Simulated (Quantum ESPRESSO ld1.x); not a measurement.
The numbers below are computed, except where a source is named.
Task: The aim is the polonium ion Po+ in [Hg] 6p3. What will ld1.x (Quantum ESPRESSO 7.5) do with this input?

```
 &input
    zed=84.0,
    iswitch=1,
    rel=1,
    dft='PW',
    config='[Hg] 6p3 5g1',
    verbosity='high',
    prefix='ld1',
    max_out_wfc=37,
    file_charge='ld1.rho',
 /
```

Result: Refused. The program stops in el_config with "l not found:G": the config string knows s, p, d and f alone.

Output (excerpt):

```
     Program LD1 v.7.5 starts

 %%%%%%%%%%%%%%%%%%%%%%%%%%%%%%%%%%%%%%%%%%%%%%%%%%%%%%%%%%%%%%%%%%%%%%%%%%%%%%
     Error in routine el_config (16):
     l not found:G
 %%%%%%%%%%%%%%%%%%%%%%%%%%%%%%%%%%%%%%%%%%%%%%%%%%%%%%%%%%%%%%%%%%%%%%%%%%%%%%

     stopping ...
```

Run on one thread of a shared host, so times are rough (Intel(R) Xeon(R) Processor @ 2.60GHz): 0.41 s of CPU time, 0.9 s wall.
